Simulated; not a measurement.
Pulling on the B1–H2 bond in BH5O (SMILES B.O) (multiplicity 1 held, fragments rigid). Energies count from the point at 1.199 Å.
Geometry at that point (charge 0, multiplicity 1):
```xyz
7

B      0.875     0.071     0.378
H      1.255    -1.067     0.382
H      1.392     0.792    -0.436
H      0.662     0.564     1.450
O     -0.731    -0.114    -0.232
H     -0.689    -0.489    -1.122
H     -1.143     0.757    -0.306
```

R- and RO- levels are restricted; in cc, def2 and unpolarised 6-31G sets they are followed outwards from rest. Active spaces are followed from a long bond inwards. Levels need not reach the same state.

Frozen-core correlation.

Codes used: the program with Gaussian orbitals. Values without a source in brackets are computed.

R-PBE/cc-pVTZ gives 5.304 eV for the energy at R = 3.838 Å.

**Question.** Predict the shift from PBE, with its sign, for: R-r2SCAN/cc-pVTZ, R-wB97X-V/cc-pVTZ, R-MP2/cc-pVTZ, R-CCSD(T)/cc-pVTZ, SC-NEVPT2 on CASSCF(2,2)/cc-pVTZ, FIC-MRCISD+Q on CASSCF(2,2)/cc-pVTZ.

**Answer.** R-r2SCAN/cc-pVTZ 0.324; R-wB97X-V/cc-pVTZ 1.141; R-MP2/cc-pVTZ 0.953; R-CCSD(T)/cc-pVTZ -1.262; SC-NEVPT2 on CASSCF(2,2)/cc-pVTZ -0.746; FIC-MRCISD+Q on CASSCF(2,2)/cc-pVTZ -0.607 eV. 3 of 6 lie above PBE; the widest gap is to R-CCSD(T)/cc-pVTZ. At this distance restricted coupled cluster has broken down (T1 = 0.12) and the perturbative triples overshoot, so the R-CCSD(T) value, below both multireference levels, is a failure of the method and not the bond's true energy.

Doubts at one or more of the structures used: a restricted determinant that unrestricted orbitals would lower (R-PBE/cc-pVTZ, R-r2SCAN/cc-pVTZ, R-wB97X-V/cc-pVTZ, R-MP2/cc-pVTZ, R-CCSD(T)/cc-pVTZ); other coupled-cluster roots lie near (R-CCSD(T)/cc-pVTZ); T1 above 0.05 (R-CCSD(T)/cc-pVTZ).
